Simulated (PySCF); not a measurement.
Isomers of C5H13GeN, from PySCF, PBE0-D3(BJ)/def2-SVP geometry optimisation, gas phase. One conformer each, no zero-point energy, no frequencies.

Question: Which isomer lies lowest at this level?
A. `[CH3:1][C@H:2]1[CH2:3][CH2:4][N:5]([GeH3:6])[CH2:7]1` with C1–C2–C3–C4 125°, C2–C3–C4–N5 23°, C3–C4–N5–Ge6 98°, C4–N5–C7–C2 39°: A = 4114, B = 921.2, C = 849.8 MHz, dipole 0.85 D
B. `[NH2:1][CH2:2][GeH:3]1[CH2:4][CH2:5][CH2:6][CH2:7]1` with H–N1–C2–Ge3 -58° and 59°, N1–C2–Ge3–C4 -68°, C2–Ge3–C4–C5 -134°, Ge3–C4–C5–C6 37°, C4–C5–C6–C7 -52°, C5–C6–C7–Ge3 38°: A = 3628, B = 1218, C = 1079 MHz, dipole 0.89 D
C. `[CH2:1]=[C:2]([CH3:3])[GeH2:4][N:5]([CH3:6])[CH3:7]` with C1–C2–Ge4–N5 123°, C2–Ge4–N5–C6 -54°: A = 2794, B = 1209, C = 1072 MHz, dipole 0.43 D

Answer: B. That is `N[CH2][GeH]1[CH2]CC[CH2]1`, 4.6 kcal/mol below the next.

```json
{"SMILES": "N[CH2][GeH]1[CH2]CC[CH2]1", "mapped SMILES": "[NH2:1][CH2:2][GeH:3]1[CH2:4][CH2:5][CH2:6][CH2:7]1", "E (Eh)": "-2329.11617", "relative (kcal/mol)": "0.0", "relative (kJ/mol)": "0.0", "dipole (D)": "0.89"}
{"SMILES": "C[C@H]1CC[N]([GeH3])C1", "mapped SMILES": "[CH3:1][C@H:2]1[CH2:3][CH2:4][N:5]([GeH3:6])[CH2:7]1", "E (Eh)": "-2329.10879", "relative (kcal/mol)": "4.6", "relative (kJ/mol)": "19.4", "dipole (D)": "0.85"}
{"SMILES": "C=[C](C)[GeH2][N](C)C", "mapped SMILES": "[CH2:1]=[C:2]([CH3:3])[GeH2:4][N:5]([CH3:6])[CH3:7]", "E (Eh)": "-2329.08120", "relative (kcal/mol)": "21.9", "relative (kJ/mol)": "91.8", "dipole (D)": "0.43"}
```

As drawn, the lowest has an N–H bond, which the highest lacks; the highest has a C=C bond outside aromatic rings, which the lowest lacks.

Run times: 3 timed runs behind this (PBE0-D3(BJ)/def2-SVP geometry optimisation; inputs of 20 atoms) took 2 to 4.8 min of wall time each, on one thread of Arm Neoverse N1 or Intel Xeon at 2.5 GHz. The hosts were shared, so the times are rough.
